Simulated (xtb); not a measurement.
xtb input (GFN2-xTB):

```bash
xtb mol.xyz --gfn 2 --ohess tight --chrg -1 --uhf 0
```
mol.xyz:
```
15

C      2.30906012    -0.60618072    -0.11867418
C      0.97837020     0.05812639     0.21081080
N      0.02296400    -0.13741476    -0.89111419
C     -1.22271919     0.60601203    -0.66134701
C     -2.08822306    -0.05218774     0.44007406
H      2.18636947    -1.69796491    -0.33160455
H      2.79187195    -0.12163941    -0.99163491
H      3.01007925    -0.50570946     0.70829483
H      1.12473590     1.10098589     0.48504965
H      0.56524013    -0.47096047     1.10359870
H     -1.01161053     1.68868921    -0.42477062
H     -1.76938284     0.57681827    -1.61748297
H     -1.66670888     0.07826767     1.37852782
H     -2.24761716    -1.04178121     0.13839127
H     -3.01476679     0.42596266     0.42207244
```

Output:

```
           -------------------------------------------------
          |                Calculation Setup                |
           -------------------------------------------------

           -------------------------------------------------
          |                 G F N 2 - x T B                 |
           -------------------------------------------------

        Reference                      10.1021/acs.jctc.8b01176
      * Hamiltonian:
        H0-scaling (s, p, d)           1.850000    2.230000    2.230000
        zeta-weighting                 0.500000
      * Dispersion:
        s8                             2.700000
        a1                             0.520000
        a2                             5.000000
        s9                             5.000000
      * Repulsion:
        kExp                           1.500000    1.000000
        rExp                           1.000000
      * Coulomb:
        alpha                          2.000000
        third order                    shell-resolved
        anisotropic                    true
        a3                             3.000000
        a5                             4.000000
        cn-shift                       1.200000
        cn-exp                         4.000000
        max-rad                        5.000000

          ...................................................
          :                      SETUP                      :
          :.................................................:
          :  # basis functions                  30          :
          :  # atomic orbitals                  30          :
          :  # shells                           20          :
          :  # electrons                        32          :
          :  max. iterations                   250          :
          :  Hamiltonian                  GFN2-xTB          :
          :  restarted?                      false          :
          :  GBSA solvation                  false          :
          :  PC potential                    false          :
          :  electronic temp.          300.0000000     K    :
          :  accuracy                    1.0000000          :
          :  -> integral cutoff          0.2500000E+02      :
          :  -> integral neglect         0.1000000E-07      :
          :  -> SCF convergence          0.1000000E-05 Eh   :
          :  -> wf. convergence          0.1000000E-03 e    :
          :  Broyden damping             0.4000000          :
          :  net charge                         -1          :
          :  unpaired electrons                  0          :
          ...................................................

 iter      E             dE          RMSdq      gap      omega  full diag
   1    -16.8075668 -0.168076E+02  0.351E+00   10.17       0.0  T
   2    -16.9050508 -0.974840E-01  0.155E+00    8.56       1.0  T
   3    -16.9055647 -0.513931E-03  0.888E-01    8.51       1.0  T
   4    -16.9056881 -0.123412E-03  0.906E-02    8.31       1.0  T
   5    -16.9057223 -0.341506E-04  0.478E-02    8.33       1.0  T
   6    -16.9057228 -0.526624E-06  0.805E-03    8.33       3.2  T
[...]
   Z      Z             #   av. dist./Å        max./Å        min./Å
   1 H    6 C          10     1.1090241     1.1490926     1.0878818
   6 C    6 C           1     1.5335067     1.5335067     1.5335067
   6 C    7 N           2     1.3954932     1.4005314     1.3904551

           -------------------------------------------------
          |               Frequency Printout                |
           -------------------------------------------------
 projected vibrational frequencies (cm⁻¹)
eigval :       -0.00    -0.00    -0.00     0.00     0.00     0.00
eigval :       84.15   128.40   184.13   205.65   309.17   357.49
eigval :      497.19   780.82   795.45   810.91   885.08   957.95
eigval :     1048.61  1074.68  1111.97  1139.17  1151.55  1233.65
eigval :     1293.18  1331.25  1347.29  1359.28  1377.34  1453.74
eigval :     1496.12  1507.68  1511.08  1518.90  1522.05  2101.53
eigval :     2206.20  2356.85  2763.46  2921.06  2931.30  3001.31
eigval :     3006.95  3013.08  3017.89
 reduced masses (amu)
   1:  9.83   2:  9.64   3:  9.30   4: 10.29   5:  8.24   6: 10.87   7:  7.48   8:  6.96
Molecule has no symmetry elements
It seems to be the C1 point group
   9:  3.17  10:  2.60  11:  7.75  12:  8.88  13:  8.62  14:  7.35  15:  4.40  16:  2.26
  17:  7.88  18:  6.61  19:  8.74  20:  6.10  21:  5.38  22: 10.74  23:  8.25  24:  2.69
  25:  2.17  26:  3.20  27:  3.11  28:  3.27  29:  3.58  30:  1.88  31:  1.63  32:  1.64
  33:  1.93  34:  1.59  35:  1.72  36:  1.77  37:  1.63  38:  1.37  39:  1.64  40:  1.73
  41:  1.72  42:  1.86  43:  1.90  44:  1.52  45:  1.48
 IR intensities (km·mol⁻¹)
   1:  5.50   2:  7.11   3:  5.86   4: 10.04   5:  3.26   6: 14.24   7:  6.65   8:  8.38
   9:  2.35  10:  1.07  11:  8.35  12: 10.52  13:  3.16  14: 82.13  15: 25.17  16:  3.92
  17: 68.98  18: 35.17  19: 25.31  20: 38.09  21: 37.29  22:355.99  23:200.47  24: 10.98
  25:  8.26  26: 29.08  27:120.89  28: 25.69  29:  7.03  30: 43.49  31:  2.66  32: 10.07
  33: 52.69  34:  2.53  35: 18.57  36:449.86  37:467.81  38:579.05  39:246.10  40:210.35
  41:142.04  42: 95.31  43: 86.84  44: 74.06  45: 63.71
 Raman intensities (Ä⁴*amu⁻¹)
   1:  0.00   2:  0.00   3:  0.00   4:  0.00   5:  0.00   6:  0.00   7:  0.00   8:  0.00
   9:  0.00  10:  0.00  11:  0.00  12:  0.00  13:  0.00  14:  0.00  15:  0.00  16:  0.00
  17:  0.00  18:  0.00  19:  0.00  20:  0.00  21:  0.00  22:  0.00  23:  0.00  24:  0.00
  25:  0.00  26:  0.00  27:  0.00  28:  0.00  29:  0.00  30:  0.00  31:  0.00  32:  0.00
  33:  0.00  34:  0.00  35:  0.00  36:  0.00  37:  0.00  38:  0.00  39:  0.00  40:  0.00
  41:  0.00  42:  0.00  43:  0.00  44:  0.00  45:  0.00
 output can be read by thermo (or use thermo option).
 writing <g98.out> molden fake output.
 recommended (thermochemical) frequency scaling factor: 1.0
           -------------------------------------------------
          |             Thermodynamic Functions             |
           -------------------------------------------------

c1  symmetry found (for desy threshold:  0.10E+00) used in thermo

          ...................................................
          :                      SETUP                      :
          :.................................................:
          :  # frequencies                          39      :
          :  # imaginary freq.                       0      :
          :  linear?                             false      :
          :  only rotor calc.                    false      :
          :  symmetry                               c1      :
          :  rotational number                       1      :
          :  scaling factor                  1.0000000      :
          :  rotor cutoff                   50.0000000 cm⁻¹ :
          :  imag. cutoff                  -20.0000000 cm⁻¹ :
          :.................................................:

    mode    ω/cm⁻¹     T·S(HO)/kcal·mol⁻¹    T·S(FR)/kcal·mol⁻¹   T·S(vib)
   ------------------------------------------------------------------------
       1     84.15    -1.13048 ( 88.92%)    -0.90195 ( 11.08%)    -1.10516
       2    128.40    -0.88547 ( 97.75%)    -0.77691 (  2.25%)    -0.88303
       3    184.13    -0.68161 ( 99.46%)    -0.67019 (  0.54%)    -0.68155
       4    205.65    -0.62072 ( 99.65%)    -0.63746 (  0.35%)    -0.62078
   ------------------------------------------------------------------------

   temp. (K)  partition function   enthalpy   heat capacity  entropy
                                   cal/mol     cal/K/mol   cal/K/mol   J/K/mol
 298.15  VIB   34.4                 2590.835     17.519     15.627
         ROT  0.980E+05              888.752      2.981     25.820
         INT  0.337E+07             3479.587     20.500     41.447
         TR   0.593E+27             1481.254      4.968     38.727
         TOT                        4960.8414    25.4679    80.1737   335.4466

       T/K    H(0)-H(T)+PV         H(T)/Eh          T*S/Eh         G(T)/Eh
   ------------------------------------------------------------------------
    298.15    0.790560E-02    0.135013E+00    0.380931E-01    0.969196E-01
   ------------------------------------------------------------------------

         :::::::::::::::::::::::::::::::::::::::::::::::::::::
Note: The following floating-point exceptions are signalling: IEEE_UNDERFLOW_FLAG IEEE_DENORMAL
normal termination of xtb
         ::                  THERMODYNAMIC                  ::
         :::::::::::::::::::::::::::::::::::::::::::::::::::::
         :: total free energy         -16.603721075078 Eh   ::
         ::.................................................::
         :: total energy              -16.700640662247 Eh   ::
         :: zero point energy           0.127107077078 Eh   ::
         :: G(RRHO) w/o ZPVE           -0.030187489910 Eh   ::
         :: G(RRHO) contrib.            0.096919587168 Eh   ::
         :::::::::::::::::::::::::::::::::::::::::::::::::::::

optimized geometry written to: xtbopt.xyz

           -------------------------------------------------
          | TOTAL ENERGY              -16.700640662247 Eh   |
          | TOTAL ENTHALPY            -16.565627981188 Eh   |
          | TOTAL FREE ENERGY         -16.603721075078 Eh   |
          | GRADIENT NORM               0.000284009407 Eh/α |
          | HOMO-LUMO GAP               8.569681150927 eV   |
           -------------------------------------------------

------------------------------------------------------------------------
------------------------------------------------------------------------
 total:
 SCF:
 ANC optimizer:
 analytical hessian:
```

It need not be the lowest isomer of its formula. Whether it binds its extra electron was not tested at this geometry.
